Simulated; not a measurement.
Exchange energies: the exact (Fock) value of the Kohn-Sham orbitals and density-functional approximations, as 100 (|E| - |E exact|)/|E exact|, negative where the magnitude is too small. Species: Og [Rn] 5f14 6d10 7s2 7p6; Ir4+ [Xe] 4f14 5d5; Sb [Kr] 4d10 5s2 5p3; Pb3+ [Xe] 4f14 5d10 6s1. All-electron calculation, non-relativistic Kohn-Sham, PBE, spin-polarised, spherical densities, point nucleus. Program: a radial shooting solver on a logarithmic mesh with Libxc functionals. Every spin shell is full or empty, so the densities are truly spherical. Functionals are evaluated on that one density, not self-consistently.

functional             Og      Ir4+        Sb      Pb3+
exact (hartree)  -645.760  -322.669  -163.751  -358.432
LDA                 -3.22     -3.84     -4.82     -3.78
B88                 +0.01     +0.11     +0.01     +0.05
PBE                 -0.36     -0.30     -0.43     -0.36
PBEsol              -1.57     -1.79     -2.26     -1.79
revPBE              -0.30     -0.21     -0.30     -0.27
RPBE                -0.28     -0.18     -0.25     -0.24
PW91                0.00     +0.09     -0.02     +0.03
WC                  -0.56     -0.59     -0.86     -0.63
AM05                -3.09     -3.63     -4.50     -3.58
EV93                -0.64     -0.45     -0.32     -0.53
APBE                +0.14     +0.29     +0.30     +0.22
TPSS                -0.54     -0.38     -0.30     -0.45
revTPSS             -0.90     -0.86     -0.93     -0.91
SCAN                -0.09     +0.10     +0.16     +0.04
MS2                 -0.72     -0.63     -0.60     -0.68

Cost: 4 timed runs behind this took 0.33 to 0.56 s of wall time each, on one thread (processor not recorded).
